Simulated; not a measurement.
Gas-phase electronic energies from the program, PBE0-D4/def2-TZVP geometries. CBS: MP2 limit from def2 TZ/QZ plus the TZ coupled-cluster correction, frozen cores. This one scheme is used for every species. Functionals use def2-TZVPP. One conformer a species, not always the lowest.

Reaction (substitution at a C–Cl bond): `C[SiH2]C(F)Cl` + H–F → `C[SiH2]C(F)F` + HCl

| level | ΔE (eV) |
| --- | --- |
| r2SCAN | 0.02 |
| HF/def2-TZVPP | -0.14 |
| SCS-MP2/def2-TZVPP | 0.10 |
| CCSD(T)/def2-TZVPP | 0.07 |

Task: What does CCSD(T)/CBS give? (Estimate.)

Result: Computed: +0.15 eV. The listed levels differ from it by -0.13, -0.29, -0.05, -0.08 eV.

Largest T1 diagnostic among the species: 0.012.

The D4 term adds +0.08 eV with B3LYP and +0.04 eV with PBE0; it sums over pairs of atoms, weighted by their polarisabilities, and B3LYP, whose exchange is more repulsive, gets the larger term. In def2-TZVPP, CCSD(T) changes the Hartree–Fock value by +0.21 eV (the triples alone add +0.04 eV) and MP2 changes it by +0.32 eV.

B3LYP here is the variant with VWN-RPA as its local correlation; programs differ in this.

CCSD(T)/CBS has its own doubt, a few kJ/mol and more with outer-core shells, so smaller differences from it don't rank the levels.

Wall times of runs on species here (2 to 11 atoms): PBE0-D4/def2-TZVPP single point (4 runs), 0.15 to 2.6 s each; CCSD(T)/def2-TZVPP single point (4 runs), 0.25 s to 2.3 min each. They ran on 2 to 4 threads of Arm Neoverse V2 or Intel Xeon at 2.6 GHz (where recorded). Some hosts were shared, and the program was a development build.
